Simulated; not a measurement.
Reactions of `C[Se]C(O)O`.

Program: an electronic-structure code. Geometries: PBE0-D4/def2-TZVP. ΔE: electronic, gas phase. CCSD(T)/CBS is the MP2 limit (def2-TZVPP, def2-QZVPP) plus CCSD(T) − MP2 in def2-TZVPP, frozen cores. This one scheme is used for every species. Functionals use def2-TZVPP. B3LYP here is the variant with VWN-RPA as its local correlation; programs differ in this. def2 core potentials past Kr. For Ge, Se, Sn outer-core shells are correlated without core-valence functions, which leaves a few kJ/mol of doubt a bond. Scalar relativity is left out up to krypton. One conformer a species, not always the lowest.

```
                                                               reaction  B3LYP-D4 (kJ/mol)  ωB97M-V (kJ/mol)
                `C[Se]C(O)O` + `[Cl][SnH3]` → `C[Se][SnH2][Cl]` + `OCO`               -118              -112
                                   `C[Se]C(O)O` + H₂ → `C[SeH]` + `OCO`                -54               -54
         `C[Se]C(O)O` + `CO[SiH](Cl)OC` → `CO[Si](Cl)(OC)[Se]C` + `OCO`               -105              -104
`C[Se]C(O)O` + `[CH2]1[NH][GeH2]1` → `C[N]1[CH2][GeH2]1` + `OC(O)[SeH]`                 34                40
                                 `C[Se]C(O)O` + H₂ → `OC(O)[SeH]` + CH₄                -60               -57
             `C[Se]C(O)O` + `[F][AlH][F]` → `C[Se][Al]([F])[F]` + `OCO`               -142              -140
```

Problem. Give the CCSD(T)/CBS values in the same order. (An estimate is asked.)

Solution. The program gave: -123, -53, -107, 40, -54, -145 kJ/mol.

Largest T1 diagnostic: 0.013, for `[F][AlH][F]`.

Wall-clock times of runs on species here (2 to 17 atoms): PBE0-D4/def2-TZVPP single point (14 runs), 0.05 to 19 s each on 2 to 4 threads, plus one NVIDIA H100 GPU for 2 of the runs; PBE0-D4/def2-TZVP vibrational analysis (10 runs), 0.15 s to 2.9 min each on 2 to 4 threads. They ran on various AMD EPYC, Arm Neoverse and Intel Xeon processors (where recorded). Some hosts and some GPUs were shared, and the program was a development build.
